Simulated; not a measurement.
Reactions of CH$_{8}$OSSi$_{2}$ (`[SiH3]OC([SiH3])S`).

Program: an electronic-structure code. Geometries: PBE0-D4/def2-TZVP. ΔE: electronic, gas phase. CCSD(T)/CBS is the MP2 limit (def2-TZVPP, def2-QZVPP) plus CCSD(T) − MP2 in def2-TZVPP, frozen cores. This one scheme is used for every species. DFT in def2-TZVPP. B3LYP here is the variant with VWN-RPA as its local correlation; programs differ in this. Each species was taken in one conformer, which may not be the lowest.

| reaction | B3LYP-D4 (kJ/mol) | ωB97X-V (kJ/mol) | CCSD(T)/CBS(def2) (kJ/mol) |
| --- | --- | --- | --- |
| `[SiH3]OC([SiH3])S` → `C[Si](O)([SiH3])S` | -218 | -219 | -226 |
| `[SiH3]OC([SiH3])S` + `CCB(O)S` → `CCB(S)O[SiH3]` + `OC([SiH3])S` | 16 | 16 | 15 |
| `[SiH3]OC([SiH3])S` + `CBN[SiH3]` → `CBN([SiH3])[SiH3]` + `[SiH3]OCS` | -40 | -41 | -43 |
| `[SiH3]OC([SiH3])S` → `[SiH3]OCS[SiH3]` | -60 | -61 | -61 |
| `[SiH3]OC([SiH3])S` + H₂O → `OC(S)O[SiH3]` + SiH₄ | 39 | 32 | 46 |
| `[SiH3]OC([SiH3])S` + H₂O → `OC([SiH3])O[SiH3]` + H₂S | 21 | 16 | 29 |
| `[SiH3]OC([SiH3])S` + `BNC` → `CNB[SiH3]` + `[SiH3]OCS` | 10 | 7 | 9 |
| `[SiH3]OC([SiH3])S` + `N[SiH](N)O` → `N[SiH](N)O[SiH3]` + `[SiH3]OCS` | -111 | -110 | -109 |
| `[SiH3]OC([SiH3])S` + CH₃SH → `CSC([SiH3])S` + `O[SiH3]` | -36 | -37 | -48 |
| `[SiH3]OC([SiH3])S` → `O[SiH2]SC[SiH3]` | -143 | -145 | -154 |

Largest T1 diagnostic: 0.014, for `CNB[SiH3]`.

Wall-clock times of runs on species here: PBE0-D4/def2-TZVP vibrational analysis (15 runs), 0.8 s to 3.5 min each. They ran on 2 to 4 threads of various AMD EPYC, Arm Neoverse and Intel Xeon processors (where recorded), plus one NVIDIA H100 GPU for one of the runs. Some shared hosts and GPUs; development build.
